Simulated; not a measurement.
The numbers below are computed, except where a source is named.
The nuclear charge of the mendelevium ion Md+ is varied continuously with 100 electrons held in [Rn] 5f13 7s1. Level of theory: Dirac Kohn-Sham, LDA (Slater exchange, Perdew-Wang correlation), spin-unpolarised, spherical densities, point nucleus; open shells fill j = l - 1/2 first (a radial shooting solver on a logarithmic mesh with Libxc functionals). By the Hellmann-Feynman theorem dE/dZ = E(electron-nucleus)/Z, the electronic potential at the nucleus.

Z      E (hartree)  E(electron-nucleus)/Z (hartree)   HOMO  e(HOMO) (eV)  <r> HOMO (bohr)
100.5  -35370.9167                         -934.186  5f7/2        -5.056            1.172
101    -35840.3256                         -943.464  7s1/2       -10.013            3.409
101.5  -36314.3960                         -952.834  7s1/2       -14.031            3.183
102    -36793.1761                         -962.304  7s1/2       -18.396            3.001

The central difference of E at Z = 101 is -943.479 hartree, to compare with the third column; the second derivative is -18.6 hartree. No converged solution with all levels bound was reached at Z = 100.

Time and hardware: 5 timed runs behind this (1 unconverged or failed) lasted 0.3 to 2.8 s of wall time each (median 0.31 s), on one thread (processor not recorded).
